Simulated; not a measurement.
Worked example: the barrier

An elementary step of C3H10Si, singlet (C₃H₁₀Si (CCC[SiH3]) → C₃H₆ (C=CC) + SiH₄; bonds formed: Si1–H5; bonds broken: Si1–C2, C3–H5). “Start” is the structure reached by relaxing down from the saddle towards the reactants; PBE0-D4/def2-TZVP structures. The saddle:

```tsv
atom	x (Å)	y (Å)	z (Å)
Si1	0.9068	0.9770	0.9578
C2	-0.0041	-0.9393	0.8170
C3	-0.7949	-0.2501	-0.1179
C4	-0.5731	-0.4355	-1.5785
H5	-0.2263	1.3501	-0.0900
H6	-0.1177	1.2088	2.0357
H7	1.7106	0.4877	-0.2274
H8	2.0292	1.7632	1.6096
H9	-0.4147	-1.1679	1.7915
H10	0.7367	-1.6361	0.4417
H11	-1.7531	0.1389	0.2123
H12	0.4972	-0.3371	-1.7962
H13	-1.1269	0.2858	-2.1796
H14	-0.8697	-1.4456	-1.8760
```

Program: an electronic-structure code. Basis: def2-TZVPP and def2-QZVPP. Cores are frozen in the correlated methods.

Energies in eV:

| quantity | saddle | start |
| --- | --- | --- |
| Hartree–Fock, triple zeta (X = 3) | -11109.35642 | -11113.47510 |
| Hartree–Fock, quadruple zeta (X = 4) | -11109.76222 | -11113.88013 |
| MP2 correlation, X = 3 | -18.81715 | -18.14982 |
| MP2 correlation, X = 4 | -19.97207 | -19.29958 |
| CCSD(T) correlation, X = 3 | -21.18517 | -20.49106 |

Work out the barrier at the basis limit: extrapolate Hartree–Fock as E(X) = E∞ + A exp(−7.88 √X) and the MP2 correlation as E(X) = E∞ + B X^−2.97 (the exponents that Neese and Valeev fitted for def2-TZVPP and QZVPP), then add CCSD(T) − MP2 in triple zeta.

Each step is linear, so take the differences first (saddle − start): Hartree–Fock 4.11868 (X = 3) and 4.11791 (X = 4); MP2 correlation -0.66733 and -0.67249; CCSD(T) correlation -0.69411.
Two points give E∞ = E(4) + w [E(4) − E(3)], with w = 1/(exp(7.88 (2 − √3)) − 1) = 0.1377 for Hartree–Fock and w = 1/((4/3)^2.97 − 1) = 0.7407 for the correlation.
Hartree–Fock: 4.11791 + 0.1377 × (-0.00077) = 4.1178 eV.
MP2 correlation: -0.67249 + 0.7407 × (-0.00516) = -0.6763 eV.
CCSD(T) − MP2: -0.69411 − (-0.66733) = -0.0268 eV.
Sum: 4.1178 + (-0.6763) + (-0.0268) = 3.4147 eV, or 78.74 kcal/mol. Plain CCSD(T) in triple zeta gives 3.4246 eV, so the larger basis shifts the result by -0.0099 eV.

T1 diagnostic: at most 0.018.

For scale, one of the runs: CCSD(T)/def2-TZVPP, 275 basis functions, launched by `dft run in.yaml --threads 4 --pin off --events-out ev --progress --plain --max-ram 9574MiB`. Time: 100 s of wall clock on 4 CPU threads of an Intel Xeon Platinum 8259CL; the host was shared. Peak host memory: 7.5 GiB.
